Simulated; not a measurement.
Cf71+, configuration [Ar] 3d9.

Calculated with a radial shooting solver on a logarithmic mesh with Libxc functionals: scalar-relativistic Kohn-Sham, PBE, spin-unpolarised, spherical densities, point nucleus.

Energy parts (eV):
| part | energy |
|---|---|
| total | -761380.52 |
| kinetic | 949379.39 |
| electron-nucleus | -1803327.80 |
| Hartree | 101711.55 |
| exchange-correlation | -9143.67 |

Orbitals (lengths in bohr, moments of r in powers of bohr):
orbital  occ.  eigenvalue (eV)       <r^4>  <1/r>      <r^2>
1s          2        -140881.1   1.376e-07  139.0  0.0002168
2s          2        -30961.86  0.00001802  32.86   0.003196
2p          6        -26002.62  0.00001757  26.29   0.002965
3s          2        -11320.52   0.0005777  12.32    0.01968
3p          6        -9939.283   0.0006987  10.51    0.02132
3d          9        -8938.205   0.0005146  9.671    0.01748

The highest occupied level is 3d at -8938.2 eV. Summed over all electrons, <r^2> = 0.3492 bohr^2, which gives a Langevin (diamagnetic) susceptibility term of -0.277 x 10^-6 cm^3/mol.

The run behind this took 0.08 s of wall time on one thread (processor not recorded).
